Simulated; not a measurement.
Reactions of `CSB[SiH2]O`.

Calculated with an electronic-structure code (gas phase, PBE0-D4/def2-TZVP geometries, no zero-point term in ΔE). CBS: MP2 limit from def2 TZ/QZ plus the TZ coupled-cluster correction, frozen cores. This one scheme is used for every species. DFT in def2-TZVPP. Each species was taken in one conformer, which may not be the lowest. Close contacts that the SMILES don't draw, and that count in the energies: S···B 2.13 Å in `CB[SiH](O)S`.

| reaction | MP2/CBS(def2) (eV) | r2SCAN-D4 (eV) |
| --- | --- | --- |
| `CSB[SiH2]O` → `CSBO[SiH3]` | -1.36 | -1.28 |
| `CSB[SiH2]O` → `CB(S)O[SiH3]` | -1.94 | -1.89 |
| `CSB[SiH2]O` → `CB[SiH](O)S` | -0.18 | -0.19 |
| `CSB[SiH2]O` + CH₃NH₂ → `CNB[SiH2]O` + CH₃SH | -0.39 | -0.37 |
| `CSB[SiH2]O` + `N[SiH2]N` → `N[SiH2]N[SiH2]O` + `BSC` | -1.01 | -0.89 |
| `CSB[SiH2]O` + `C[SiH](N)O` → `C[SiH](O)N[SiH2]O` + `BSC` | -1.04 | -0.95 |
| `CSB[SiH2]O` → `BS[SiH2]OC` | -0.30 | -0.23 |
| `CSB[SiH2]O` + NH₃ → `NB[SiH2]O` + CH₃SH | -0.20 | -0.21 |
| `CSB[SiH2]O` + `O[SiH]([SiH3])S` → `CSBO` + `O[SiH2][SiH]([SiH3])S` | -0.34 | -0.38 |
| `CSB[SiH2]O` + H₂O → `CSBO` + silanol | -1.27 | -1.27 |

Question: Give the CCSD(T)/CBS values in the same order. (An estimate is asked.)

Answer: Computed: -1.31, -1.90, -0.09, -0.42, -0.95, -0.99, -0.27, -0.24, -0.34, -1.23 eV.

Largest T1 diagnostic: 0.014, for `CSB[SiH2]O`.

Wall-clock times of runs on species here: CCSD(T)/def2-TZVPP single point (20 runs), 0.3 s to 16 min each. They ran on 2 to 4 threads of various AMD EPYC, Arm Neoverse and Intel Xeon processors (where recorded), plus one NVIDIA H100 GPU for 2 of the runs. Some shared hosts and GPUs; development build.
